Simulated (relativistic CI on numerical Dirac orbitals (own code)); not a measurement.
Crystal-field levels of Lr4+, 5f13

Calculated by Dirac-Coulomb-Breit CI, orbitals from a KLI potential per configuration, QED by a radiative potential, valence Slater integrals scaled by 0.85, one configuration in a parametric crystal field (own radial code).

Field parameters in Wybourne normalisation; cubic f-shell fields have B⁴₄ = √(5/14) B⁴₀ and B⁶₄ = −√(7/2) B⁶₀. The field is a parameter set, without covalency.

S and J are read from ⟨S²⟩ = S(S + 1) and ⟨J²⟩ = J(J + 1) of each level; they are not fictitious spins.

Oh, B40 = 4220, B60 = 1900 cm⁻¹, the lowest 5 levels:

```csv
E (cm⁻¹),Degeneracy,Irrep,S,J
0.0,2,Γ6,0.50,3.50
1396,4,Γ8,0.50,3.50
1927,2,Γ7,0.50,3.50
21572,4,Γ8,0.50,2.50
22723,2,Γ7,0.50,2.50
```

Principal g values of the ground doublet: 2.67, 2.67, 2.67.

D3h, B20 = 2730, B40 = -2250, B60 = -2880, B66 = 1260 cm⁻¹, the lowest 7 levels:

```
E (cm⁻¹)  Degeneracy     S     J
     0.0           2  0.50  3.50
     544           2  0.50  3.50
     671           2  0.50  3.50
    1879           2  0.50  3.50
   21017           2  0.50  2.50
   21101           2  0.50  2.50
   22395           2  0.50  2.50
```

Principal g values of the ground doublet: 0.00, 0.00, 3.46.

Oh, B40 = -5610, B60 = 1730 cm⁻¹, the lowest 5 levels:

```json
{"E (cm⁻¹)": "0.0", "Degeneracy": "2", "Irrep": "Γ7", "S": "0.50", "J": "3.49"}
{"E (cm⁻¹)": "2153", "Degeneracy": "4", "Irrep": "Γ8", "S": "0.50", "J": "3.50"}
{"E (cm⁻¹)": "2302", "Degeneracy": "2", "Irrep": "Γ6", "S": "0.50", "J": "3.50"}
{"E (cm⁻¹)": "21454", "Degeneracy": "2", "Irrep": "Γ7", "S": "0.50", "J": "2.51"}
{"E (cm⁻¹)": "22925", "Degeneracy": "4", "Irrep": "Γ8", "S": "0.50", "J": "2.50"}
```

Principal g values of the ground doublet: 3.50, 3.50, 3.50.

The next free-ion level lies 20705 cm⁻¹ above the lowest; the field splits the ground level into components whose J stays near 7/2 as long as their spread is small against that gap.

Levels of this model without a field, named by their leading LS term: 2F°_7/2 0, 2F°_5/2 20705 cm⁻¹.
